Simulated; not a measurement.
Input (CCSD(T)/def2-QZVPPD):
A basis named .json is the Basis Set Exchange file of that set.

Input:
```yaml
crystal:
  periodic: [false, false, false]
  atoms:
    - {symbol: Cd, position_ang: [-0.00000000, -0.00000000, -1.36031263]}
    - {symbol: I, position_ang: [0.00000000, 0.00000000, 1.23198125]}
basis:
  gaussian:
    orbitals: def2-QZVPPD.json
magnetization: {spin_polarized: true, initial_magnetization: 1}
correlation: {method: ccsd_t, electrons: outside_noble_gas}
```

Output:

```
Functional definition: HF
integrals: 0.98 GiB planned
1168 factors; integrals over basis functions are off by at most 9.3e-4 eV
mean field: 0.73 GiB planned
mean field evaluation 1: about -12613.8514 eV, gradient 8.4e0 eV
mean field evaluation 2: about -12613.8554 eV, gradient 8.4e0 eV
mean field evaluation 4: about -12614.6395 eV, gradient 1.7e0 eV
mean field evaluation 8: about -12614.7261 eV, gradient 2.0e-1 eV
mean field evaluation 16: about -12614.4751 eV, gradient 6.0e0 eV
mean field evaluation 32: about -12611.7611 eV, gradient 3.7e-2 eV
mean field evaluation 64: about -12608.3491 eV, gradient 6.9e-1 eV
mean field evaluation 96: about -12611.2863 eV, gradient 1.1e-1 eV
mean field -12614.72764965 eV, -463.5826905551 hartree, gradient 1.7e-6 eV, S^2 0.758648; 2 other end points of the search recorded, 0 dependent functions left out
determinant -12614.72764965 eV, -463.5826905551 hartree, with singles and doubles -12631.07616690 eV, -464.1834874827 hartree
determinant -12611.76120701 eV, -463.4736757987 hartree, with singles and doubles -12628.46414573 eV, -464.0874974751 hartree
determinant -12611.29787960 eV, -463.4566488305 hartree, with singles and doubles -12627.47686678 eV, -464.0512156429 hartree
13 core orbitals not correlated
reference -12614.72764965 eV, -463.5826905551 hartree; 10, 9 occupied and 156, 157 virtual orbitals, 1168 factors
second order -16.82925804 eV of doubles, -0.00000000 eV of singles
coupled cluster: 2.14 GiB planned
cycle   1  -16.20127032 eV  change   -7.9e-1 eV  update   2.4e-2
cycle   2  -16.23380537 eV  change   -3.3e-2 eV  update   6.4e-3
cycle   3  -16.23279662 eV  change    1.0e-3 eV  update   3.3e-3
cycle   4  -16.23432898 eV  change   -1.5e-3 eV  update   1.4e-3
cycle   5  -16.23545435 eV  change   -1.1e-3 eV  update   7.0e-4
cycle   6  -16.23574873 eV  change   -2.9e-4 eV  update   2.9e-4
cycle   7  -16.23574696 eV  change    1.8e-6 eV  update   1.1e-4
cycle   8  -16.23580158 eV  change   -5.5e-5 eV  update   4.0e-5
cycle   9  -16.23579152 eV  change    1.0e-5 eV  update   1.5e-5
perturbative correction -0.69584960 eV, -0.0255720010 hartree
Total energy: -12631.65929076 eV, -464.2049168893 hartree
```

This state (charge 0, doublet) is run at the relaxed geometry of the species with charge 1 and multiplicity 1.
